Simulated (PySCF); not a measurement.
**WCpBr(CO)3: computed shieldings and shifts**

WCpBr(CO)3, C8H5BrO3W, point group C1.

Bonds: W1-C2, W1-C3, W1-C4, W1-C5, W1-C6, W1-Br12, W1-C13, W1-C15, W1-C17, C2-C3, C2-C6, C3-C4, C4-C5, C5-C6, C13-O14, C15-O16, C17-O18. C2 carries H7; C3 carries H8; C4 carries H9; C5 carries H10; C6 carries H11.

GIAO calculations in PySCF 2.14 on the PBE0-D3(BJ)/def2-SVP structure: isolated species, scalar relativity only through the core potential, equivalent atoms averaged; basis pcSseg-1 (def2-TZVP on W).

Q: Give the isotropic shieldings (ppm) with KT2, PBE0.

A: 
| atoms | environment | KT2 | PBE0 |
| --- | --- | --- | --- |
| Br12 | bromine bonded to W | 3597 | 3711 |
| O16 | oxygen bonded to C | -161.7 | -188.3 |
| O14/O18 | oxygen bonded to C | -116.6 | -138.9 |
| C15 | carbon bonded to O, W | -52.8 | -76.5 |
| C13/C17 | carbon bonded to O, W | -31.4 | -53.8 |
| C2/C3/C4/C5/C6 | carbon bonded to 2 C, W, H | 91.6 | 85.6 |
| H7/H8/H9/H10/H11 | hydrogen on a carbon bonded to 2 C, W | 25.91 | 25.89 |
| HOMO–LUMO gap (eV) | – | 2.31 | 4.08 |

Q: And the chemical shifts, against references computed in the same way?

A: 
```json
{"atoms": "Br12", "nucleus, reference": "79Br, HBr", "KT2": "-1020", "PBE0": "-1126"}
{"atoms": "O16", "nucleus, reference": "17O, H2O", "KT2": "492.4", "PBE0": "522.9"}
{"atoms": "O14/O18", "nucleus, reference": "17O, H2O", "KT2": "447.2", "PBE0": "473.5"}
{"atoms": "C15", "nucleus, reference": "13C, TMS", "KT2": "236.0", "PBE0": "260.9"}
{"atoms": "C13/C17", "nucleus, reference": "13C, TMS", "KT2": "214.6", "PBE0": "238.2"}
{"atoms": "C2/C3/C4/C5/C6", "nucleus, reference": "13C, TMS", "KT2": "91.6", "PBE0": "98.8"}
{"atoms": "H7/H8/H9/H10/H11", "nucleus, reference": "1H, TMS", "KT2": "5.27", "PBE0": "5.38"}
```

Q: Which part of the shielding of Br12 depends on the functional?

A: Diamagnetic: KT2 3127, PBE0 3123 ppm; paramagnetic: KT2 470, PBE0 588 ppm. The diamagnetic part, set mainly by inner electrons, hardly moves; the paramagnetic part goes with low-lying magnetically allowed excitations and carries the spread.

W is described by an effective core potential, so it has no shielding of its own here; spin–orbit effects on the atoms bonded to it, which can be large, are absent, and the values of these neighbours are rough. Relativistic effects, spin–orbit coupling among them, are left out; they matter for Br and for the light atoms bonded to it. The averaged C atoms aren't alike in the static structure (σ from 63 to 103 ppm); the average presumes fast exchange among these sites. Unscaled 17O shifts of doubly bonded oxygen tend to come out too high, by tens of ppm or more. Experimental scales use liquid or dissolved standards, which lie at an offset from isolated H2O (liquid H2O: subtract about 36 ppm).

Wall time of the runs with 18 atoms in the input: KT2/pcSseg-1 W:def2-TZVP NMR shielding, 53 s; PBE0/pcSseg-1 W:def2-TZVP NMR shielding, 60 s. They ran on 2 threads of Intel Xeon 6975P-C. This isn't a like-for-like benchmark. The hosts were shared with other jobs, which can slow a run.
